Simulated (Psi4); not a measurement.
cesium atom (Cs), doublet (core potentials on Cs).

Input for Psi4:
```
memory 2 GB

molecule {
0 2
Cs    0.00000000    0.00000000    0.00000000
}

set {
  basis def2-sv(p)
  reference uks
}

energy('pbe0')
print_variables()
```

Q: Predict the number of basis functions from PBE0/def2-SV(P) (Psi4).

A: 24

Q: Estimate the <S^2> that PBE0/def2-SV(P) returns for this input.

A: 0.750

Q: Predict the total energy from PBE0/def2-SV(P).

A: -20.1400 Eh

These values belong to the state on which the SCF converged, which isn't shown to be the lowest.
